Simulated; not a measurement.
Constitutional and geometric isomers with formula H2OSi. Isolated molecules, 0 K electronic values unless said otherwise. Strings in code marks are SMILES.

Quantity: electronic energy of isomers of H2OSi relative to `O[SiH]` (singlet hydroxysilylene, HSiOH, in its planar cis form), in kcal/mol.

Species formed or compared: `O=[SiH2]` (neutral, multiplicity 1), with this geometry (Å):

```xyz
4

O      1.4020    -0.5086    -0.4105
Si     0.0333    -0.0121     0.0111
H     -1.2255    -0.7756    -0.1867
H     -0.2097     1.2963     0.6713
```

Estimate the electronic energy of isomers of H2OSi relative to `O[SiH]` that composite: frozen-core CCSD(T) with HF/cc-pVQZ and the correlation energy extrapolated as X^-3 from cc-pVTZ and cc-pVQZ, plus CCSDT(Q) minus CCSD(T) in cc-pVDZ // PBE0-D3(BJ)/def2-TZVP returns for this input.

1.22 kcal/mol.
